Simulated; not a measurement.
In XIX, configuration [Ar] 3d10 4s2 4p1 (the NIST ground configuration). Calculated with a radial shooting solver on a logarithmic mesh with Libxc functionals: non-relativistic Kohn-Sham, PBE, spin-polarised, spherical densities, point nucleus; open shells are filled with parallel spins first (spin-orbit coupling, left out, can overturn this in heavy ions); relativity is left out, which matters for an element this heavy.

Normalised radial functions P(r) = r R(r), r in bohr:

```
   r/bohr * 4s down (the largest magnitude, 1.33, reaches the edge; | marks zero)
 0.003104                             |  *
 0.004521                             |   *
 0.006531                             |    *
 0.009437                             |     *
  0.01374                             |      *
  0.01986                             |     *
  0.02869                             |   *
  0.04179                            *|
  0.06038                      *      |
  0.08794                  *          |
   0.1271                      *      |
   0.1836                             |      *
   0.2674                             |                *
   0.3863                             |    *
   0.5582          *                  |
   0.8129  *                          |
    1.175                 *           |
    1.711                           * |
    2.472                             *
```

4s down: eigenvalue -505.48 eV, 3 radial nodes at r = 0.0399, 0.155, 0.420 bohr, <r> = 0.766 bohr, 90 % of the charge inside 1.08 bohr.

The run behind this took 0.14 s of wall time on one thread (processor not recorded).
